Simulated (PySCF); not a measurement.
Job file and geometry (Å, from GFN2-xTB) of an NMR shielding run on `CS[SiH2]NC(C)C`, C4H13NSSi, PySCF 2.14.0, density-fitted response routines, GIAO PBE0/pcSseg-1 NMR shielding, non-relativistic, gas phase; density fitting, a coarse starting grid and PySCF grid level 2 are the driver's defaults:

```
$ OMP_NUM_THREADS=1 python probes_run.py task.json out

{"job": {"kind": "nmr", "xc": "PBE0", "basis": "pcSseg-1"}, "charge": 0, "multiplicity": 1}
C      3.427744     0.204212    -0.352232
S      2.687037     1.476530     0.717507
Si     0.726284     1.592830    -0.145080
N      0.002700     0.066069     0.113560
C     -1.324965    -0.280519    -0.349869
C     -1.399441    -1.783278    -0.611102
C     -2.398794     0.157070     0.645977
H      3.518492     0.592135    -1.361983
H      2.809498    -0.687192    -0.343493
H      4.410190    -0.016575     0.051162
H      0.151122     2.772748     0.494634
H      0.849992     1.766029    -1.590050
H      0.244449    -0.441682     0.954643
H     -1.476918     0.257802    -1.290901
H     -2.369086    -2.048026    -1.024057
H     -0.626750    -2.080134    -1.315819
H     -1.253334    -2.334404     0.316071
H     -2.260978    -0.353981     1.596614
H     -2.332897     1.228808     0.815695
H     -3.389492    -0.077764     0.265991
```

Problem. What does the program print?

Solution. 
```
coarse grid: 16720 points
cycle   1  E = -902.0522466481  dE =  4.935e-01  |g| = 4.891e-01  |ddm| = 3.830e+00
cycle   2  E = -902.0331911797  dE =  1.906e-02  |g| = 5.818e-01  |ddm| = 1.072e+00
cycle   3  E = -902.1114126149  dE = -7.822e-02  |g| = 7.859e-02  |ddm| = 6.387e-01
cycle   4  E = -902.1126643378  dE = -1.252e-03  |g| = 2.982e-02  |ddm| = 1.082e-01
cycle   5  E = -902.1128558159  dE = -1.915e-04  |g| = 5.590e-03  |ddm| = 3.032e-02
cycle   6  E = -902.1128632641  dE = -7.448e-06  |g| = 1.548e-03  |ddm| = 7.950e-03
final grid: 149336 points
cycle   7  E = -902.1539567696  dE = -3.726e-05  |g| = 1.062e-02  |ddm| = 3.122e-02
cycle   8  E = -902.1539386689  dE =  1.810e-05  |g| = 1.355e-02  |ddm| = 2.145e-02
cycle   9  E = -902.1539845279  dE = -4.586e-05  |g| = 1.017e-03  |ddm| = 1.297e-02
cycle  10  E = -902.1539847542  dE = -2.263e-07  |g| = 2.674e-04  |ddm| = 1.162e-03
cycle  11  E = -902.1539847684  dE = -1.422e-08  |g| = 6.651e-05  |ddm| = 2.671e-04
cycle  12  E = -902.1539847694  dE = -1.003e-09  |g| = 2.387e-05  |ddm| = 8.791e-05
cycle  13  E = -902.1539847696  dE = -1.360e-10  |g| = 3.440e-06  |ddm| = 2.164e-05
converged SCF energy = -902.1539847696

GIAO shielding tensors (ppm)
atom      isotropic    diamagn.    paramagn.     s11        s22        s33       span
  0 C      172.472     251.346     -78.874    160.034    166.395    190.987     30.953
  1 S      683.541    1058.893    -375.352    604.180    644.343    802.101    197.921
  2 Si     375.371     881.015    -505.644    328.459    371.672    425.983     97.524
  3 N      207.318     326.941    -119.623    157.761    205.579    258.614    100.853
  4 C      140.054     241.001    -100.947    120.238    140.875    159.048     38.810
  5 C      157.969     246.801     -88.832    138.667    148.509    186.731     48.064
  6 C      157.488     247.698     -90.210    139.533    147.722    185.210     45.677
  7 H       29.630      29.937      -0.307     24.466     27.032     37.392     12.925
  8 H       29.355      32.895      -3.540     22.518     29.722     35.825     13.307
  9 H       29.735      28.724       1.011     24.010     26.869     38.327     14.318
 10 H       26.437      29.719      -3.282     21.727     25.373     32.211     10.483
 11 H       26.634      31.006      -4.372     22.926     25.402     31.573      8.647
 12 H       31.891      36.962      -5.071     23.951     33.294     38.428     14.477
 13 H       28.950      32.231      -3.282     25.565     28.475     32.809      7.244
 14 H       30.532      29.304       1.228     26.072     27.921     37.603     11.531
 15 H       30.256      30.435      -0.180     26.168     28.590     36.008      9.840
 16 H       30.896      30.726       0.170     28.278     29.047     35.363      7.086
 17 H       30.914      30.513       0.401     28.407     29.047     35.288      6.880
 18 H       30.201      30.353      -0.152     25.847     29.201     35.555      9.708
 19 H       30.521      29.195       1.326     26.149     27.794     37.619     11.471
```

Problem. Turn these shieldings into chemical shifts. Chemical shifts δ = σref − σ; ¹³C (σ = 186.93 ppm), ²⁹Si (σ = 349.16 ppm), ¹H (σ = 31.72 ppm) against TMS; ³³S (σ = 503.73 ppm) vs CS2; ¹⁵N (σ = 267.73 ppm) vs NH3, all at this level.

Solution. Averaging equivalent atoms: C 4: 46.9; C 5/6: 29.2; C 0: 14.5; S 1: -180; Si 2: -26.2; N 3: 60.4; H 10/11: 5.18; H 13: 2.77; H 7/8/9: 2.14; H 14/15/16/17/18/19: 1.16; H 12: -0.17 ppm. Experimental scales use liquid or dissolved standards, which lie at an offset from isolated NH3 (liquid NH3: subtract about 20 ppm).

Size and cost of the density-fitted run: 198 basis functions, 34 s wall time on 1 thread of an Arm Neoverse V1, shared host; peak memory 0.88 GiB.
